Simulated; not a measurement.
All-electron atom: Sg40+ in [Kr] 4d10 4f14 5s1 5p(1/2: 2, 3/2: 3) (not the ground configuration).

All-electron calculation, Dirac Kohn-Sham, relativistic LDA (MacDonald-Vosko exchange, VWN5 correlation), spin-unpolarised, spherical densities, finite nucleus; Fermi nuclear charge, rms radius 5.97 fm (estimated from 0.836 A^(1/3) + 0.57 fm). Program: a radial shooting solver on a logarithmic mesh with Libxc functionals.

Energy parts (Ry):
part                        energy
total                  -79584.8826
kinetic                107184.9854
electron-nucleus      -207544.4249
Hartree                 21636.7517
exchange-correlation     -862.1947

Orbitals (lengths in bohr, moments of r in powers of bohr; r(90%) holds 90 % of the orbital's charge):
[
 {"orbital": "1s1/2", "occ.": "2", "eigenvalue (Ry)": "-12134.95", "r(90%)": "0.0207", "<r>": "0.01095", "<1/r>": "161.4"},
 {"orbital": "2s1/2", "occ.": "2", "eigenvalue (Ry)": "-2485.767", "r(90%)": "0.0721", "<r>": "0.04496", "<1/r>": "42.40"},
 {"orbital": "2p1/2", "occ.": "2", "eigenvalue (Ry)": "-2417.581", "r(90%)": "0.0614", "<r>": "0.03547", "<1/r>": "42.59"},
 {"orbital": "2p3/2", "occ.": "4", "eigenvalue (Ry)": "-1842.417", "r(90%)": "0.0777", "<r>": "0.04772", "<1/r>": "26.82"},
 {"orbital": "3s1/2", "occ.": "2", "eigenvalue (Ry)": "-730.0814", "r(90%)": "0.175", "<r>": "0.1180", "<1/r>": "15.13"},
 {"orbital": "3p1/2", "occ.": "2", "eigenvalue (Ry)": "-697.8647", "r(90%)": "0.167", "<r>": "0.1096", "<1/r>": "15.09"},
 {"orbital": "3p3/2", "occ.": "4", "eigenvalue (Ry)": "-559.7695", "r(90%)": "0.197", "<r>": "0.1313", "<1/r>": "10.88"},
 {"orbital": "3d3/2", "occ.": "4", "eigenvalue (Ry)": "-509.8464", "r(90%)": "0.174", "<r>": "0.1121", "<1/r>": "10.79"},
 {"orbital": "3d5/2", "occ.": "6", "eigenvalue (Ry)": "-484.4004", "r(90%)": "0.182", "<r>": "0.1182", "<1/r>": "10.08"},
 {"orbital": "4s1/2", "occ.": "2", "eigenvalue (Ry)": "-271.2815", "r(90%)": "0.360", "<r>": "0.2515", "<1/r>": "6.546"},
 {"orbital": "4p1/2", "occ.": "2", "eigenvalue (Ry)": "-255.8948", "r(90%)": "0.358", "<r>": "0.2472", "<1/r>": "6.456"},
 {"orbital": "4p3/2", "occ.": "4", "eigenvalue (Ry)": "-216.4148", "r(90%)": "0.412", "<r>": "0.2862", "<1/r>": "5.014"},
 {"orbital": "4d3/2", "occ.": "4", "eigenvalue (Ry)": "-192.4307", "r(90%)": "0.408", "<r>": "0.2769", "<1/r>": "4.862"},
 {"orbital": "4d5/2", "occ.": "6", "eigenvalue (Ry)": "-185.5299", "r(90%)": "0.422", "<r>": "0.2874", "<1/r>": "4.613"},
 {"orbital": "4f5/2", "occ.": "6", "eigenvalue (Ry)": "-154.0359", "r(90%)": "0.402", "<r>": "0.2650", "<1/r>": "4.412"},
 {"orbital": "4f7/2", "occ.": "8", "eigenvalue (Ry)": "-151.9888", "r(90%)": "0.408", "<r>": "0.2698", "<1/r>": "4.319"},
 {"orbital": "5s1/2", "occ.": "1", "eigenvalue (Ry)": "-132.1937", "r(90%)": "0.662", "<r>": "0.4744", "<1/r>": "3.247"},
 {"orbital": "5p1/2", "occ.": "2", "eigenvalue (Ry)": "-125.1707", "r(90%)": "0.672", "<r>": "0.4790", "<1/r>": "3.169"},
 {"orbital": "5p3/2", "occ.": "3", "eigenvalue (Ry)": "-111.7184", "r(90%)": "0.748", "<r>": "0.5353", "<1/r>": "2.649"}
]

The highest occupied level is 5p3/2 at -1520.0 eV. The electron density at the nucleus is 2.006e+07 e/bohr^3. The density falls to 0.001 e/bohr^3 at r = 1.20 bohr. Summed over all electrons, <r^2> = 4.773 bohr^2, which gives a Langevin (diamagnetic) susceptibility term of -3.78 x 10^-6 cm^3/mol.

The calculation behind this took 0.17 s of wall time on one thread (processor not recorded).
